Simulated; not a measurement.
Species: Ho2+. Configuration: [Xe] 4f11.

Calculated with a radial shooting solver on a logarithmic mesh with Libxc functionals: non-relativistic Kohn-Sham, Tao-Mo meta-GGA, spin-polarised, spherical densities, point nucleus; open shells are filled with parallel spins first (spin-orbit coupling, left out, can overturn this in heavy ions); meta-GGA in the generalised Kohn-Sham scheme; relativity is left out, which matters for an element this heavy.

Energy parts (Ry):
total: -24133.5679
kinetic: 24126.8382
electron-nucleus: -57316.4457
Hartree: 9570.9582
exchange-correlation: -514.9186

Orbitals (lengths in bohr, moments of r in powers of bohr; <r^-3> diverges for s and p1/2):
orbital  occ.  eigenvalue (Ry)  <r^-3>   <1/r>
1s up       1        -3810.694       -   66.48
1s down     1        -3810.694       -   66.48
2s up       1        -613.1864       -   15.50
2s down     1        -613.1837       -   15.50
2p up       3        -584.4727   10340   15.52
2p down     3        -584.4710   10340   15.52
3s up       1        -136.8618       -   5.885
3s down     1        -136.7609       -   5.889
3p up       3        -123.9750    2140   5.824
3p down     3        -123.8813    2143   5.828
3d up       5        -100.1544   370.1   5.730
3d down     5        -100.0830   370.5   5.733
4s up       1        -27.21688       -   2.510
4s down     1        -27.02863       -   2.508
4p up       3        -22.08005   471.4   2.414
4p down     3        -21.88800   470.4   2.412
4d up       5        -12.91465   69.03   2.207
4d down     5        -12.71600   68.83   2.205
4f up       7         -1.58617   10.56   1.667
4f down     4         -1.40218   10.31   1.644
5s up       1         -4.20652       -  0.9466
5s down     1         -4.12856       -  0.9361
5p up       3         -2.85920   58.31  0.8333
5p down     3         -2.80010   56.18  0.8229
5d up       0         -1.00713   3.780  0.5473
5d down     0         -0.98312   3.567  0.5368
6s up       0         -0.94770       -  0.3525
6s down     0         -0.93678       -  0.3487

The highest occupied level is 4f down at -19.078 eV. Summed over all electrons, <r^2> = 38.35 bohr^2, which gives a Langevin (diamagnetic) susceptibility term of -30.4 x 10^-6 cm^3/mol.

Run on one thread of a shared host, so times are rough (Arm Neoverse N1): 0.36 s of CPU time, 0.36 s wall, 14 iterations on 2587 mesh points.
